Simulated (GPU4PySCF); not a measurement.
Cr(Bz)2 (C12H12Cr), SMILES [Cr].c1ccccc1.c1ccccc1 (of its parts, which are bonded in the computed structure), neutral, multiplicity 1.

The structure is a stationary point at r2SCAN-D4/def2-TZVP. The multiplicity is an assumed one; other spin states were not compared. The isomer is the one that the SMILES or the coordinates give; other isomers of the formula were not compared.

Calculation: TDA-CAM-B3LYP/def2-SVPD in GPU4PySCF.

Vertical excitations; the highest root listed may be one member of a degenerate set. Isolated molecule, no solvent.

| state | energy (eV) | λ (nm) | f | main pairs |
|---|---|---|---|---|
| S1 | 3.24 | 383 | 0.000 | HOMO→LUMO+1 (degenerate set) |
| S2 | 3.24 | 383 | 0.000 | HOMO→LUMO+2 (degenerate set) |
| S3 | 3.50 | 354 | 0.000 | HOMO−1→LUMO+2 50 %, HOMO−2→LUMO+1 49 % |
| S4 | 3.62 | 343 | 0.000 | HOMO−2→LUMO+1, HOMO−1→LUMO+2 (degenerate set) |
| S5 | 3.62 | 343 | 0.000 | HOMO−1→LUMO+1, HOMO−2→LUMO+2 (degenerate set) |
| S6 | 3.81 | 326 | 0.000 | HOMO→LUMO+8, HOMO→LUMO+10 (degenerate set) |
| S7 | 3.81 | 326 | 0.000 | HOMO→LUMO+9, HOMO→LUMO+11 (degenerate set) |
| S8 | 4.20 | 295 | 0.000 | HOMO−2→LUMO+9, HOMO−1→LUMO+8, HOMO−2→LUMO+11, HOMO−1→LUMO+10 (degenerate set) |
| S9 | 4.20 | 295 | 0.000 | HOMO−2→LUMO+8, HOMO−1→LUMO+9, HOMO−1→LUMO+11, HOMO−2→LUMO+10 (degenerate set) |
| S10 | 4.44 | 279 | 0.000 | HOMO→LUMO 96 % |
| S11 | 4.53 | 274 | 0.000 | HOMO−1→LUMO (degenerate set) |
| S12 | 4.53 | 274 | 0.000 | HOMO−2→LUMO (degenerate set) |
| T1 | 3.21 | 386 | 0 | HOMO→LUMO+1 (degenerate set) |
| T2 | 3.21 | 386 | 0 | HOMO→LUMO+2 (degenerate set) |
| T3 | 3.27 | 379 | 0 | HOMO−1→LUMO+1 50 %, HOMO−2→LUMO+2 49 % |
| T4 | 3.32 | 374 | 0 | HOMO−1→LUMO+2 49 %, HOMO−2→LUMO+1 49 % |
Triplets are in the Tamm–Dancoff approximation.
